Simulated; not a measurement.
Reaction (cleavage of the Ge–Si bond): `F[C@H]1O[Si@H]1[GeH3]` + H–F → `[F][GeH3]` + `FC1O[SiH2]1`

Calculated with an electronic-structure code (gas phase, PBE0-D4/def2-TZVP geometries, no zero-point term in ΔE). CBS: MP2 limit from def2 TZ/QZ plus the TZ coupled-cluster correction, frozen cores. This one scheme is used for every species. Functionals use def2-TZVPP. B3LYP here is the variant with VWN-RPA as its local correlation; programs differ in this. For Ge outer-core shells are correlated without core-valence functions, which leaves a few kJ/mol of doubt a bond. Scalar relativity is left out up to krypton.

`F[C@H]1O[Si@H]1[GeH3]`:

Cartesian coordinates in Å:
```
F 1.850 0.921 -1.200
C 0.539 1.285 -1.241
O -0.286 0.287 -1.796
Si -0.692 0.472 -0.163
Ge -0.057 -1.297 1.279
H 0.451 2.255 -1.729
H -2.021 1.095 0.064
H 1.399 -1.679 0.998
H -0.973 -2.509 1.051
H -0.209 -0.832 2.736
```

H–F:

Cartesian coordinates in Å:
```
F -0.359 -0.049 0.283
H 0.359 0.049 -0.283
```

`[F][GeH3]`:

```xyz
5

F    -0.342    0.522    1.528
Ge    0.019   -0.029   -0.084
H     1.254   -0.929    0.037
H    -1.220   -0.794   -0.564
H     0.290    1.230   -0.917
```

`FC1O[SiH2]1`:

Cartesian coordinates in Å:
```
F -0.902 -0.690 -1.607
C -0.760 -0.419 -0.282
O 0.348 -1.090 0.295
Si 0.648 0.563 0.322
H -1.703 -0.611 0.227
H 1.677 1.055 -0.615
H 0.692 1.192 1.659
```

CCSD(T)/CBS gives -6.2 kcal/mol.

(1) Another level gave -8.4 kcal/mol. Which?
A. PBE/def2-TZVPP
B. B3LYP-D4/def2-TZVPP
C. ωB97X-V/def2-TZVPP
D. revPBE-D4/def2-TZVPP

Largest T1 diagnostic among the species: 0.015.

Results:

(1) B. B3LYP-D4 -8.4, ωB97X-V -9.6, PBE -5.6, revPBE-D4 -4.5 kcal/mol.

From BLYP to BHLYP (50 % exact exchange), in def2-TZVPP and without D4, ΔE moves by −1.3 kcal/mol. The D4 term adds +2.1 kcal/mol with B3LYP and +1.2 kcal/mol with PBE0; it sums over pairs of atoms, weighted by their polarisabilities, and B3LYP, whose exchange is more repulsive, gets the larger term.

CCSD(T)/CBS has its own doubt, a few kJ/mol and more with outer-core shells, so smaller differences from it don't rank the levels.

Wall times of runs on species here (2 to 10 atoms): revPBE-D4/def2-TZVPP single point (4 runs), 0.15 to 2.4 s each; PBE0-D4/def2-TZVPP single point (4 runs), 0.15 to 3.9 s each; B3LYP-D4/def2-TZVPP single point (4 runs), 0.25 to 6 s each; wB97X-V/def2-TZVPP single point (4 runs), 0.4 to 9.5 s each; CCSD(T)/def2-TZVPP single point (4 runs), 0.25 s to 4.1 min each; PBE0-D4/def2-TZVP vibrational analysis (4 runs), 1.2 s to 3 min each. They ran on 2 to 4 threads of Arm Neoverse V1 (where recorded). Some hosts were shared, and the program was a development build.
